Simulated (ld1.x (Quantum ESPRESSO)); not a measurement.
## Plane-wave convergence, TM potential for molybdenum (Mo)

```
Element                 : Mo
Generator               : ld1.x (Quantum ESPRESSO) 7.5
Type                    : norm-conserving Troullier–Martins (Kleinman–Bylander form)
Functional              : BLYP
Relativity              : scalar-relativistic
Frozen core             : [Ar] 3d10
Valence charge          : 14
Reference configuration : 4s2 4p6 4d5 5s1 5p0
Partial waves           : 4p (bound): rc 1.20 bohr; 4d (bound): rc 1.65 bohr; 4s (bound): rc 1.90 bohr
Local potential         : the s channel
Core correction         : Bessel-smoothed model core inside 0.75 bohr
```

Occupied shells without a wave of their own: 5s. They enter only through the test configuration that unscreens the potential, and ld1.x also counts them in the model core charge.

The pseudo-atom Hamiltonian at the reference potential is diagonalised in spherical Bessel functions j_l(qr) that vanish at 20 bohr, with q² up to the cutoff. All-electron valence levels (Ry): 4p -2.8186, 5p -0.0746, 4d -0.2671, 4s -4.7219, 5s -0.2978.

Problem. How do the lowest levels (Ry) of each channel move with the cutoff, and are there ghosts?

Solution.

```csv
cutoff (Ry),p #1,p #2,d #1,d #2,s #1,s #2,s #3,f #1,f #2,Σ f·Δε (mRy)
8,-2.2543,-0.0467,-0.0262,0.0605,-4.6757,-0.3536,-0.0043,0.0979,0.2233,4764.9
18,-2.7513,-0.0787,-0.2172,0.0502,-4.7059,-0.4079,-0.0102,0.0979,0.2233,713.3
40,-2.7915,-0.0832,-0.2672,0.0491,-4.7232,-0.4105,-0.0105,0.0979,0.2233,185.0
60,-2.8174,-0.0870,-0.2688,0.0490,-4.7243,-0.4106,-0.0105,0.0978,0.2233,19.2
110,-2.8200,-0.0874,-0.2688,0.0490,-4.7244,-0.4107,-0.0105,0.0978,0.2233,3.0
180,-2.8205,-0.0875,-0.2688,0.0490,-4.7244,-0.4107,-0.0105,0.0978,0.2233,0.2
400,-2.8205,-0.0875,-0.2688,0.0490,-4.7244,-0.4107,-0.0105,0.0978,0.2233,0.0
```

Result: no extra level below or beside the all-electron valence levels (p, d, s, f tested); 10 mRy is reached at 90 Ry and 1 mRy at 140 Ry.

The potential misses its own reference levels by up to 1.5 eV, so it is not fit for use. ld1.x takes every shell without a wave as core, so the model core holds the 5s electrons as well and exchange and correlation see them twice. This cancels in the reference configuration, but the file is broken for other ones, and its errors say nothing about a proper core correction. Its largest configuration-test error is -4242 meV.

Time and hardware: the run behind this took 2.2 s (wall time) on one thread (processor not recorded).
